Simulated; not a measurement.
Reactions of AlFH₆N₂Si (`N[SiH2][NH][AlH][F]`).

Gas-phase electronic energies from the program, PBE0-D4/def2-TZVP geometries. CCSD(T)/CBS is the MP2 limit (def2-TZVPP, def2-QZVPP) plus CCSD(T) − MP2 in def2-TZVPP, frozen cores. This one scheme is used for every species. Open shells (•) are unrestricted, without spin–orbit coupling. For Br, Se outer-core shells are correlated without core-valence functions, which leaves a few kJ/mol of doubt a bond. Scalar relativity is left out up to krypton. Each species was taken in one conformer, which may not be the lowest.

(1) Order these by ΔE at CCSD(T)/CBS, lowest first. (An estimate is asked.)
A. `N[SiH2][NH][AlH][F]` → `[NH2][Al]([F])[NH][SiH3]`
B. `N[SiH2][NH][AlH][F]` + H₂Se → `[F][AlH][SeH]` + `N[SiH2]N`
C. `N[SiH2][NH][AlH][F]` + `CC(O)(F)F` → `N[SiH2]C(O)(F)F` + `C[NH][AlH][F]`
D. `N[SiH2][NH][AlH][F]` + H₂ → `[F][AlH][NH][SiH3]` + NH₃
E. `N[SiH2][NH][AlH][F]` + `C=N` → `N=[CH][AlH][F]` + `N[SiH2]N`
F. `N[SiH2][NH][AlH][F]` + HBr → `[F][AlH][Br]` + `N[SiH2]N`
G. `N[SiH2][NH][AlH][F]` → `[F][AlH]`• + `[NH][SiH2]N`•
H. `N[SiH2][NH][AlH][F]` + CH₃SH → `C[S][AlH][F]` + `N[SiH2]N`

Largest T1 diagnostic: 0.016, for `[F][AlH]`•.

Results:

(1) F (-59.3 kJ/mol), A (-27.9 kJ/mol), B (-18.8 kJ/mol), H (-4.2 kJ/mol), D (+40.8 kJ/mol), E (+116.7 kJ/mol), C (+166.0 kJ/mol), G (+504.2 kJ/mol).

Wall-clock times of runs on species here (2 to 11 atoms): PBE0-D4/def2-TZVPP single point (19 runs), 0.05 to 4.2 s each; PBE0-D4/def2-TZVP vibrational analysis (16 runs), 0.15 s to 2.8 min each. They ran on 2 to 4 threads of various AMD EPYC, Arm Neoverse and Intel Xeon processors (where recorded). Some hosts were shared with other jobs. The program was a development build.
